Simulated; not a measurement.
Correlation energies from several functionals, in hartree. Species: Sr [Kr] 5s2; Rg [Rn] 5f14 6d10 7s1. Calculated with a radial shooting solver on a logarithmic mesh with Libxc functionals: non-relativistic Kohn-Sham, exchange-only PBE, spin-polarised, spherical densities, point nucleus. Every spin shell is full or empty, so the densities are truly spherical. Functionals are evaluated on that one density, not self-consistently.

| functional | Sr | Rg |
|---|---|---|
| PW92 | -3.4390 | -12.083 |
| VWN5 | -3.4542 | -12.129 |
| PZ | -3.4374 | -12.100 |
| Wigner | -1.9961 | -6.0190 |
| Chachiyo | -3.3904 | -11.964 |
| PBE | -1.8461 | -7.3451 |
| PBEsol | -2.1112 | -8.1586 |
| PW91 | -2.0031 | -7.8445 |
| AM05 | -3.1785 | -11.465 |
| TPSS | -1.8506 | -7.3385 |
| revTPSS | -1.8804 | -7.3891 |
| SCAN | -1.8545 | -7.3986 |
| r2SCAN | -1.8701 | -7.3972 |
| B95 | -2.2292 | -9.1850 |
| Tao-Mo | -1.7661 | -7.2171 |

Of two timed runs behind this, the shorter needed 0.13 s of wall time and the longer 0.25 s, on one thread (processor not recorded).
